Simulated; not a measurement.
The same ligand exchange along the group B, Al, Ga, In.

Isolated molecules relaxed with PBE0-D4/def2-TZVP; ΔE leaves out vibrations. CBS: MP2 limit from def2 TZ/QZ plus the TZ coupled-cluster correction, frozen cores. This one scheme is used for every species. DFT in def2-TZVPP. def2 core potentials past Kr. For Ga, In outer-core shells are correlated without core-valence functions, which leaves a few kJ/mol of doubt a bond. Scalar relativity is left out up to krypton. One conformer a species, not always the lowest.

| reaction | HF/CBS(def2) (kJ/mol) | PBE0-D4 (kJ/mol) | ωB97X-V (kJ/mol) | CCSD(T)/CBS(def2) (kJ/mol) |
| --- | --- | --- | --- | --- |
| `FB(F)O[SiH3]` + `C=C(O)F` → `C=C(F)O[SiH3]` + `OB(F)F` | 8 | 2 | 2 | 2 |
| `[F][Al]([F])[O][SiH3]` + `C=C(O)F` → `C=C(F)O[SiH3]` + `[OH][Al]([F])[F]` | 34 | 23 | 22 | 22 |
| `[F][Ga]([F])[O][SiH3]` + `C=C(O)F` → `C=C(F)O[SiH3]` + `[OH][Ga]([F])[F]` | 21 | 11 | 11 | 11 |
| `[F][In]([F])[O][SiH3]` + `C=C(O)F` → `C=C(F)O[SiH3]` + `[OH][In]([F])[F]` | 22 | 10 | 11 | 12 |

Largest T1 diagnostic: 0.018, for `[OH][In]([F])[F]`.

Wall-clock times of runs on species here: PBE0-D4/def2-TZVP vibrational analysis (9 runs), 20 s to 2.2 min each. They ran on 2 to 4 threads of various AMD EPYC, Arm Neoverse and Intel Xeon processors (where recorded). Some shared hosts; development build.
